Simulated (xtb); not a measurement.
C$_{2}$H$_{4}$N (SMILES C1C[N-]1), charge -1, singlet, at a GFN2-xTB geometry. Base run: GFN1-xTB (xtb).

The xtb input:
```
$ xtb mol.xyz --gfn 1 --chrg -1 --json

# file mol.xyz
7

C      0.00053708    -0.29763305     0.73739135
N      0.02207973     0.89812000    -0.00210434
C     -0.01524667    -0.30069722    -0.73598944
H     -0.91663414    -0.64909318     1.27941084
H     -0.94380325    -0.65436763    -1.25676992
H      0.91065294    -0.69406156     1.25992935
H      0.88348383    -0.69933602    -1.27625141
```

Variants of this job, named by their change:

```json
[
 {"change": "base", "ΔE vs base (mEh)": "0.000", "HOMO-LUMO gap (eV)": "4.53", "G_solv (kcal/mol)": "-", "SCF cycles": "8"},
 {"change": "acc = 0.1", "ΔE vs base (mEh)": "0.000", "HOMO-LUMO gap (eV)": "4.53", "G_solv (kcal/mol)": "-", "SCF cycles": "9"},
 {"change": "file = coord", "ΔE vs base (mEh)": "0.000", "HOMO-LUMO gap (eV)": "4.53", "G_solv (kcal/mol)": "-", "SCF cycles": "8"},
 {"change": "alpb = thf", "ΔE vs base (mEh)": "-85.993", "HOMO-LUMO gap (eV)": "4.74", "G_solv (kcal/mol)": "-54.22", "SCF cycles": "8"},
 {"change": "alpb = dmso", "ΔE vs base (mEh)": "-96.597", "HOMO-LUMO gap (eV)": "4.85", "G_solv (kcal/mol)": "-61.06", "SCF cycles": "8"},
 {"change": "acc = 0.0001", "ΔE vs base (mEh)": "0.000", "HOMO-LUMO gap (eV)": "4.53", "G_solv (kcal/mol)": "-", "SCF cycles": "10"}
]
```

ALPB and GBSA are two models with their own fitted parameters for each solvent, which aren't always the measured dielectric constant.
